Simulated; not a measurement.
Molecule: SF₂ (charge 0, triplet: the ³A₂ excited state; the ground state is a singlet). 
Structure (B3LYP-D3(BJ)/def2-TZVP minimum search):
```
S
F 1 1.6781
F 1 1.6781 2 83.11
```
Charge 0, spin multiplicity 3.

Basis-set convergence of Hartree-Fock and CCSD(T) correlation energies (hartree) with the program. Frozen core in correlated methods unless marked; unrestricted references for open shells; no spin-orbit coupling. Non-relativistic.

```json
[
 {"basis": "aug-cc-pV(D+d)Z", "functions": "78", "E(HF)": "-596.30720", "E(corr, CCSD(T))": "-0.58204"},
 {"basis": "aug-cc-pV(T+d)Z", "functions": "147", "E(HF)": "___", "E(corr, CCSD(T))": "___"}
]
```

Some entries are withheld; supply them.


- aug-cc-pV(T+d)Z, E(HF): -596.37856
- aug-cc-pV(T+d)Z, E(corr, CCSD(T)): -0.72563
